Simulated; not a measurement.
Reactions of `CC(Cl)BS`.

Computed with an electronic-structure code on PBE0-D4/def2-TZVP structures; ΔE is electronic, products minus reactants. CBS: MP2 limit from def2 TZ/QZ plus the TZ coupled-cluster correction, frozen cores. This one scheme is used for every species. DFT in def2-TZVPP. Elements past krypton have def2 core potentials. For Br, Ge, Sn outer-core shells are correlated without core-valence functions, which leaves a few kJ/mol of doubt a bond. Scalar relativity is left out up to krypton. One conformer a species, not always the lowest. Close contacts that the SMILES don't draw, and that count in the energies: Cl···B 2.13 Å in `BC(C)Cl`; Cl···B 2.30 Å in `CBC(C)Cl`.

```csv
reaction,CCSD(T)/CBS(def2) (kcal/mol)
`CC(Cl)BS` + propane → `CC(C)BS` + `CCCl`,0.4
`CC(Cl)BS` + `CC1C=N1` → `BC(C)Cl` + `CC1(S)C=N1`,?
`CC(Cl)BS` + `BOCF` → `BOCBS` + `CC(F)Cl`,?
`CC(Cl)BS` + `[SnH4]` → `C[CH](Cl)[SnH3]` + `BS`,5.2
`CC(Cl)BS` + `FBr` → `FBS` + `CC(Cl)Br`,-75.3
`CC(Cl)BS` + `[CH3][GeH]([CH3])[Cl]` → `CBC(C)Cl` + `[CH3][GeH]([SH])[Cl]`,6.2
`CC(Cl)BS` + CH₃NH₂ → `CNBS` + `CCCl`,-29.4
`CC(Cl)BS` + `BC[SiH2]O` → `O[SiH2]CBS` + `BC(C)Cl`,-3.0
`CC(Cl)BS` + `[CH3][AlH][SnH3]` → `[CH3][AlH][BH]S` + `C[CH](Cl)[SnH3]`,?
`CC(Cl)BS` + `C=CCl` → `SBCl` + `C=CC(C)Cl`,-27.9
```

(1) Fill in the missing values. (Best estimate.)

Largest T1 diagnostic: 0.015, for `BOCBS`.

Answers

(1) Computed: `CC(Cl)BS` + `CC1C=N1` → `BC(C)Cl` + `CC1(S)C=N1`: +29.7 kcal/mol; `CC(Cl)BS` + `BOCF` → `BOCBS` + `CC(F)Cl`: +1.9 kcal/mol; `CC(Cl)BS` + `[CH3][AlH][SnH3]` → `[CH3][AlH][BH]S` + `C[CH](Cl)[SnH3]`: +22.6 kcal/mol.

Wall times of runs on species here (2 to 14 atoms): PBE0-D4/def2-TZVPP single point (28 runs), 0.45 to 6 s each on 2 to 4 threads; PBE0-D4/def2-TZVP vibrational analysis (22 runs), 7 s to 4.3 min each on 2 to 4 threads, plus one NVIDIA H100 GPU for one of the runs. They ran on various AMD EPYC, Arm Neoverse and Intel Xeon processors (where recorded). Some hosts and some GPUs were shared with other jobs. The program was a development build.
